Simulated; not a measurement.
The numbers below are computed, except where a source is named.
Question: Species: Ac2.5+. Configuration: [Ne] 3s2 3p(up 3, down 2.5) 3d10 4s2 4p6 4d10 4f14 5s2 5p6 5d10 6s2 6p6 7s1 (fractional occupations, a model configuration). Code: a radial shooting solver on a logarithmic mesh with Libxc functionals. Model: scalar-relativistic Kohn-Sham, PBEsol, spin-polarised, spherical densities, point nucleus; open shells are filled with parallel spins first (spin-orbit coupling, left out, can overturn this in heavy ions). Some entries of the table are withheld. Estimate them.

orbital,occ.,eigenvalue (Ry),<r> (bohr),<1/r> (bohr^-1)
1s up,1,-7877.334,0.01432,116.0
1s down,1,-7877.186,0.01432,116.0
2s up,1,-1458.453,0.06016,27.31
2s down,1,-1458.363,0.06016,27.30
2p up,3,-1225.237,0.05561,23.16
2p down,3,-1225.106,0.05561,23.16
3s up,1,-366.6357,0.1550,10.10
3s down,1,-366.4235,0.1550,10.10
3p up,3,-301.2979,0.1585,8.924
3p down,2.5,-301.0870,0.1585,8.922
3d up,5,-242.0052,0.1439,8.311
3d down,5,-241.8263,0.1439,8.312
4s up,1,-92.80877,0.3365,4.403
4s down,1,-92.77437,0.3366,4.402
4p up,3,-71.37070,0.3610,3.902
4p down,3,-71.33971,0.3611,3.901
4d up,5,-48.90394,0.3750,3.529
4d down,5,-48.88304,0.3751,3.528
4f up,7,-24.78543,0.3739,3.190
4f down,7,-24.74283,0.3743,3.187
5s up,1,-21.31253,0.7086,1.962
5s down,1,-21.30308,0.7087,1.961
5p up,3,-14.78526,0.7970,1.698
5p down,3,-14.77671,0.7971,1.697
5d up,5,(1),0.9451,1.395
5d down,5,(2),0.9451,1.395
6s up,1,-4.54855,1.562,(3)
6s down,1,-4.54010,1.560,(4)
6p up,3,-2.95658,1.890,(5)
6p down,3,-2.94081,1.879,(6)
7s up,1,-1.39327,3.473,0.3656
7s down,0,-1.32110,3.447,0.3690

Answer: 
(1) 5d up eigenvalue (Ry): -7.70085
(2) 5d down eigenvalue (Ry): -7.69409
(3) 6s up <1/r> (bohr^-1): 0.8399
(4) 6s down <1/r> (bohr^-1): 0.8407
(5) 6p up <1/r> (bohr^-1): 0.6815
(6) 6p down <1/r> (bohr^-1): 0.6853

Time and hardware: the run behind this took 0.28 s on one thread (processor not recorded).
